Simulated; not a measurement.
Born–Oppenheimer molecular dynamics of BF$_{2}$H$_{3}$O (7 atoms, charge 0, multiplicity 1). It starts at the highest image of a converged band. Of that band: Neighbouring images differ by up to 1.7 eV, so the band resolves the path poorly. A vibrational analysis at the climbing image gives one clearly imaginary mode, 1603i cm⁻¹: a first-order saddle point.

All numbers below come from RKS CAM-B3LYP-D4/def2-mTZVP.

```json
{"ensemble": "NVE (velocity Verlet)", "time step": "0.5 fs", "steps asked": "200", "starting velocities drawn for": "100 K", "seed": "9459"}
```

Frames 1 fs apart, positions in Å.

Velocities at 40.0 fs (Å/ps):

```
B -1.81 6.77 13.14
O 1.89 -14.88 -3.28
H -6.21 11.74 -9.89
F 0.43 -0.85 1.44
F -1.70 -2.37 -1.47
H 8.81 99.79 -48.85
H 10.70 112.88 -29.62
```

```xyz
7
Properties=species:S:1:pos:R:3 time_fs=40.0 energy_less_start_eV=-1.649 T=2652
B -0.051 -0.333 0.211
O 0.023 -0.320 1.586
H -0.844 -0.128 2.016
F 1.083 -0.035 -0.438
F -1.133 0.038 -0.446
H 0.322 4.315 -0.710
H 0.303 4.343 0.082
7
Properties=species:S:1:pos:R:3 time_fs=41.0 energy_less_start_eV=-1.692 T=2720
B -0.052 -0.324 0.225
O 0.024 -0.335 1.582
H -0.846 -0.118 2.004
F 1.084 -0.036 -0.437
F -1.135 0.035 -0.447
H 0.331 4.415 -0.751
H 0.314 4.456 0.045
7
Properties=species:S:1:pos:R:3 time_fs=42.0 energy_less_start_eV=-1.780 T=2853
B -0.052 -0.313 0.238
O 0.025 -0.350 1.579
H -0.838 -0.113 1.988
F 1.084 -0.038 -0.435
F -1.138 0.032 -0.448
H 0.339 4.516 -0.778
H 0.325 4.568 -0.007
7
Properties=species:S:1:pos:R:3 time_fs=43.0 energy_less_start_eV=-1.837 T=2940
B -0.051 -0.299 0.252
O 0.025 -0.366 1.575
H -0.824 -0.112 1.971
F 1.084 -0.041 -0.434
F -1.140 0.029 -0.450
H 0.347 4.617 -0.796
H 0.337 4.679 -0.068
7
Properties=species:S:1:pos:R:3 time_fs=44.0 energy_less_start_eV=-1.826 T=2927
B -0.048 -0.282 0.264
O 0.024 -0.382 1.572
H -0.808 -0.115 1.956
F 1.084 -0.044 -0.432
F -1.143 0.025 -0.451
H 0.355 4.718 -0.819
H 0.348 4.791 -0.123
7
Properties=species:S:1:pos:R:3 time_fs=45.0 energy_less_start_eV=-1.849 T=2962
B -0.045 -0.263 0.273
O 0.024 -0.398 1.570
H -0.798 -0.119 1.947
F 1.083 -0.048 -0.429
F -1.146 0.020 -0.452
H 0.364 4.817 -0.858
H 0.359 4.904 -0.163
7
Properties=species:S:1:pos:R:3 time_fs=46.0 energy_less_start_eV=-1.916 T=3064
B -0.041 -0.243 0.280
O 0.023 -0.415 1.568
H -0.797 -0.123 1.947
F 1.083 -0.052 -0.427
F -1.148 0.015 -0.452
H 0.372 4.914 -0.913
H 0.370 5.020 -0.186
7
Properties=species:S:1:pos:R:3 time_fs=47.0 energy_less_start_eV=-1.942 T=3105
B -0.036 -0.220 0.283
O 0.023 -0.431 1.567
H -0.804 -0.129 1.955
F 1.082 -0.056 -0.425
F -1.151 0.010 -0.452
H 0.381 5.010 -0.972
H 0.381 5.136 -0.206
7
Properties=species:S:1:pos:R:3 time_fs=48.0 energy_less_start_eV=-1.946 T=3111
B -0.030 -0.197 0.284
O 0.022 -0.448 1.566
H -0.813 -0.138 1.970
F 1.082 -0.061 -0.422
F -1.153 0.005 -0.451
H 0.389 5.108 -1.021
H 0.392 5.250 -0.235
7
Properties=species:S:1:pos:R:3 time_fs=49.0 energy_less_start_eV=-1.976 T=3158
B -0.025 -0.173 0.282
O 0.021 -0.465 1.567
H -0.818 -0.153 1.986
F 1.081 -0.066 -0.419
F -1.155 -0.001 -0.450
H 0.398 5.209 -1.055
H 0.403 5.362 -0.279
7
Properties=species:S:1:pos:R:3 time_fs=50.0 energy_less_start_eV=-2.016 T=3217
B -0.020 -0.148 0.278
O 0.019 -0.481 1.569
H -0.816 -0.175 2.003
F 1.081 -0.070 -0.416
F -1.157 -0.006 -0.449
H 0.406 5.312 -1.076
H 0.414 5.471 -0.337
7
Properties=species:S:1:pos:R:3 time_fs=51.0 energy_less_start_eV=-1.994 T=3184
B -0.016 -0.125 0.272
O 0.017 -0.496 1.571
H -0.806 -0.204 2.018
F 1.081 -0.075 -0.414
F -1.159 -0.011 -0.446
H 0.415 5.416 -1.093
H 0.425 5.580 -0.398
```

Of the whole run (100 fs, mean temperature of the second half 2884 K): The conserved energy stayed within 0.3 meV per atom of its start (net change -0.091 meV per atom), so the integration is sound. The kinetic energy rose, since the run started high on the potential surface and went downhill. It ends in pieces (BF2HO + H2), so much of that is their flight and rotation, not heat. A run of 0.1 ps of so small a system gives no equilibrium averages. The orbitals stay closed-shell, which can raise the energy where a bond breaks towards radicals; this wasn't checked here.

Time of the run: 6.8 min on 2 threads of Intel(R) Xeon(R) Platinum 8259CL CPU @ 2.50GHz (Skylake/Cascade Lake), with other jobs on the host, peak memory 0.22 GiB.
